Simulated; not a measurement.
All-electron atom: Re+ in [Xe] 4f14 5d5 6s1 (the NIST ground configuration).

Calculated with a radial shooting solver on a logarithmic mesh with Libxc functionals: Dirac Kohn-Sham, PBE, spin-unpolarised, spherical densities, point nucleus; open shells fill j = l - 1/2 first.

Energy parts (hartree):
total: -16717.5054
kinetic: 18910.4367
electron-nucleus: -41808.9832
Hartree: 6513.7817
exchange-correlation: -332.7405

Orbitals (lengths in bohr, moments of r in powers of bohr; r(max) is where P^2 peaks; r(90%) holds 90 % of the orbital's charge):
1s1/2: occ. 2; eigenvalue (hartree) -2630.167; r(max) 0.01123; <r^2> 0.0004477; r(90%) 0.0329; <r^4> 5.455e-07
2s1/2: occ. 2; eigenvalue (hartree) -455.9069; r(max) 0.06471; <r^2> 0.006816; r(90%) 0.118; <r^4> 0.00008120
2p1/2: occ. 2; eigenvalue (hartree) -436.1895; r(max) 0.04802; <r^2> 0.004859; r(90%) 0.104; <r^4> 0.00004880
2p3/2: occ. 4; eigenvalue (hartree) -383.2757; r(max) 0.05496; <r^2> 0.006057; r(90%) 0.115; <r^4> 0.00007195
3s1/2: occ. 2; eigenvalue (hartree) -105.7475; r(max) 0.1822; <r^2> 0.04446; r(90%) 0.290; <r^4> 0.002990
3p1/2: occ. 2; eigenvalue (hartree) -96.95992; r(max) 0.1705; <r^2> 0.04075; r(90%) 0.281; <r^4> 0.002634
3p3/2: occ. 4; eigenvalue (hartree) -85.46868; r(max) 0.1847; <r^2> 0.04731; r(90%) 0.302; <r^4> 0.003510
3d3/2: occ. 4; eigenvalue (hartree) -70.73664; r(max) 0.1445; <r^2> 0.03659; r(90%) 0.275; <r^4> 0.002372
3d5/2: occ. 6; eigenvalue (hartree) -68.24276; r(max) 0.1485; <r^2> 0.03839; r(90%) 0.281; <r^4> 0.002588
4s1/2: occ. 2; eigenvalue (hartree) -22.27861; r(max) 0.4130; <r^2> 0.2192; r(90%) 0.633; <r^4> 0.06974
4p1/2: occ. 2; eigenvalue (hartree) -18.61428; r(max) 0.4125; <r^2> 0.2256; r(90%) 0.647; <r^4> 0.07590
4p3/2: occ. 4; eigenvalue (hartree) -15.93355; r(max) 0.4423; <r^2> 0.2604; r(90%) 0.695; <r^4> 0.1011
4d3/2: occ. 4; eigenvalue (hartree) -9.92482; r(max) 0.4382; <r^2> 0.2822; r(90%) 0.739; <r^4> 0.1282
4d5/2: occ. 6; eigenvalue (hartree) -9.42960; r(max) 0.4476; <r^2> 0.2952; r(90%) 0.756; <r^4> 0.1403
4f5/2: occ. 6; eigenvalue (hartree) -1.86888; r(max) 0.4144; <r^2> 0.4132; r(90%) 0.948; <r^4> 0.3908
4f7/2: occ. 8; eigenvalue (hartree) -1.77661; r(max) 0.4193; <r^2> 0.4266; r(90%) 0.963; <r^4> 0.4193
5s1/2: occ. 2; eigenvalue (hartree) -3.39517; r(max) 0.9388; <r^2> 1.210; r(90%) 1.49; <r^4> 2.152
5p1/2: occ. 2; eigenvalue (hartree) -2.29022; r(max) 1.004; <r^2> 1.469; r(90%) 1.66; <r^4> 3.305
5p3/2: occ. 4; eigenvalue (hartree) -1.88828; r(max) 1.087; <r^2> 1.747; r(90%) 1.81; <r^4> 4.714
5d3/2: occ. 4; eigenvalue (hartree) -0.48717; r(max) 1.395; <r^2> 3.959; r(90%) 2.87; <r^4> 29.97
5d5/2: occ. 1; eigenvalue (hartree) -0.45351; r(max) 1.439; <r^2> 4.282; r(90%) 2.99; <r^4> 35.28
6s1/2: occ. 1; eigenvalue (hartree) -0.46233; r(max) 2.486; <r^2> 9.350; r(90%) 4.21; <r^4> 134.1

The highest occupied level is 5d5/2 at -12.341 eV. For comparison, the ionisation energy in NIST's Atomic Spectra Database is 16.6 eV (semi-empirical). In exact Kohn-Sham theory the highest level is minus the ionisation energy, but local and semilocal functionals leave it too shallow, through self-interaction and a potential that decays too fast; potentials with the right tail come closer. The density falls to 0.001 e/bohr^3 at r = 4.24 bohr. Summed over all electrons, <r^2> = 53.32 bohr^2, which gives a Langevin (diamagnetic) susceptibility term of -42.2 x 10^-6 cm^3/mol.

Run on one thread of a shared host, so times are rough (Arm Neoverse N1): 0.25 s of CPU time, 0.25 s wall, 15 iterations on 2648 mesh points.

Beside tabulated values, note that spin-unpolarised runs miss the spin-polarisation part of the exchange energy of open shells.
